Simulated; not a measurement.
Reaction (atomization): `Cc1cc(C)cc(C)c1` → 9 C• + 12 H•

Calculated with an electronic-structure code (gas phase, PBE0-D4/def2-TZVP geometries, no zero-point term in ΔE). CCSD(T)/CBS is the MP2 limit (def2-TZVPP, def2-QZVPP) plus CCSD(T) − MP2 in def2-TZVPP, frozen cores. This one scheme is used for every species, atoms too. For atomizations the MP2-based limit and the directly extrapolated one differ by several kJ/mol either way, and by 10 to 25 for some Ge, Se and Sn compounds, so smaller differences from it don't rank the levels. DFT in def2-TZVPP. No spin–orbit coupling; open shells (•) take unrestricted orbitals. Spin–orbit coupling would lower the free atoms: a little for C.

| level | ΔE (kJ/mol) | difference from CCSD(T)/CBS |
| --- | --- | --- |
| LDA (SPW92) | 10818.2 | 1391.3 |
| PBE-D4 | 9730.3 | 303.4 |
| PBE0-D4 | 9587.3 | 160.4 |
| PBE | 9676.2 | 249.3 |
| PBE0 | 9541.4 | 114.5 |
| MP2/def2-SVP | 9270.9 | -156.0 |
| CCSD/def2-SVP | 9014.1 | -412.8 |
| SCS-MP2/def2-TZVPP | 9325.2 | -101.7 |
| CCSD/def2-TZVPP | 9077.0 | -349.9 |
| CCSD(T)/def2-TZVPP | 9226.6 | -200.3 |
| CCSD(T)/CBS | 9426.9 | 0 |

Largest T1 diagnostic among the species: 0.010.

From r2SCAN to r2SCAN0 (25 % exact exchange), in def2-TZVPP and without D4, ΔE moves by −110.2 kJ/mol: exact exchange takes away binding that semilocal exchange gives to molecules. Leaving LDA and LC-ωPBE aside and taking each functional with its dispersion term where it has one, the values, not all of them listed here, spread over 506.5 kJ/mol, from BHLYP-D4 to PBE-D4. LDA lies +1142.0 kJ/mol from PBE without D4, its usual overbinding. At CCSD(T), def2-SVP lies −301.0 kJ/mol from the extrapolated value and def2-TZVPP −200.3 kJ/mol: correlation converges slowly with the basis, and small sets miss more of it in the bonded molecule than in its fragments.

Wall-clock times of runs on species here (21 atoms): CCSD(T)/def2-SVP single point, 2.3 s; BHLYP-D4/def2-TZVPP single point, 2.4 s; PBE0-D4/def2-TZVPP single point, 3.5 s; PBE-D4/def2-TZVPP single point, 4 s; MP2/def2-QZVPP single point, 14 s; CCSD(T)/def2-TZVPP single point, 34 s. They ran on one NVIDIA H100 GPU, with 2 threads of AMD EPYC 7R13. The hosts and some GPUs were shared, and the program was a development build.
